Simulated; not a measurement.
Mulliken charges of `C=[C](N)[AlH2]` from ωB97M-V/def2-TZVPP (PBE0-D4/def2-TZVP geometry).

| atom | x (Å) | y (Å) | z (Å) | charge (e) |
| --- | --- | --- | --- | --- |
| C1 | -1.256 | -0.184 | -0.625 | -0.281 |
| C2 | -0.023 | -0.247 | -0.083 | -0.033 |
| N3 | 0.794 | -1.353 | -0.201 | -0.258 |
| Al4 | 0.468 | 1.338 | 0.935 | 0.394 |
| H5 | -1.677 | -0.984 | -1.233 | 0.072 |
| H6 | -1.888 | 0.680 | -0.460 | 0.092 |
| H7 | 1.779 | -1.225 | -0.057 | 0.128 |
| H8 | 0.572 | -2.029 | -0.916 | 0.112 |
| H9 | 1.933 | 1.477 | 1.541 | -0.117 |
| H10 | -0.619 | 2.477 | 1.103 | -0.109 |

Q: By hand: the dipole of these point charges (1 e Å = 4.8032 D).

A: Σ q r = (0.172, 0.101, 0.057) e Å, of length 0.207 e Å = 0.99 D.

Q: How does the dipole of the full density compare? (Estimate.)

A: Computed: (0.211, -0.186, -0.162) e Å, 1.56 D; the point charges give 0.63 times that, at 83° from its direction.

Point charges leave out the atoms' own dipoles, such as those of lone pairs, and Mulliken's split depends on the basis, so the two needn't agree.

Wall-clock times of runs on this molecule (10 atoms): PBE0-D4/def2-TZVPP single point, 3.4 s; B97M-V/def2-TZVPP single point, 12 s; PBE0-D4/def2-TZVP relaxation, 33 s; PBE0-D4/def2-TZVP vibrational analysis, 2.6 min. They ran on 2 threads of Arm Neoverse V1. The hosts were shared, and the program was a development build.
